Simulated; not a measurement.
U I, 92 electrons, occupied as [Rn] 5f3 6d1 7s2.

Method: scalar-relativistic Kohn-Sham, BLYP, spin-unpolarised, spherical densities, finite nucleus; Fermi nuclear charge, rms radius 5.8571 fm; computed with a radial shooting solver on a logarithmic mesh with Libxc functionals.

Energy parts (eV):
part                       energy
total                  -760902.38
kinetic                 893604.92
electron-nucleus      -1924910.72
Hartree                 283269.74
exchange-correlation    -12866.31

Orbitals (lengths in bohr, moments of r in powers of bohr; r(90%) holds 90 % of the orbital's charge):
orbital  occ.  eigenvalue (eV)  r(90%)      <r>
1s          2        -115929.1  0.0253  0.01366
2s          2        -21678.99  0.0896  0.05733
2p          6        -18025.69  0.0874  0.05340
3s          2        -5473.680   0.217   0.1479
3p          6        -4458.856   0.228   0.1521
3d         10        -3574.752   0.214   0.1383
4s          2        -1394.341   0.458   0.3203
4p          6        -1062.625   0.498   0.3450
4d         10        -727.6486   0.530   0.3580
4f         14        -372.5533   0.550   0.3546
5s          2        -309.5712   0.941   0.6672
5p          6        -206.9638    1.07   0.7512
5d         10         -98.7145    1.29   0.8833
5f          3          -3.1195    2.47    1.502
6s          2         -47.5722    2.09    1.472
6p          6         -23.0274    2.63    1.821
6d          1          -2.1696    5.28    3.306
7s          2          -4.0902    5.99    4.073

The highest occupied level is 6d at -2.170 eV. The electron density at the nucleus is 6.769e+06 e/bohr^3 (large components only). The density falls to 0.001 e/bohr^3 at r = 5.37 bohr. Summed over all electrons, <r^2> = 105.4 bohr^2, which gives a Langevin (diamagnetic) susceptibility term of -83.5 x 10^-6 cm^3/mol.

The run behind this took 0.24 s of wall time on one thread (processor not recorded).
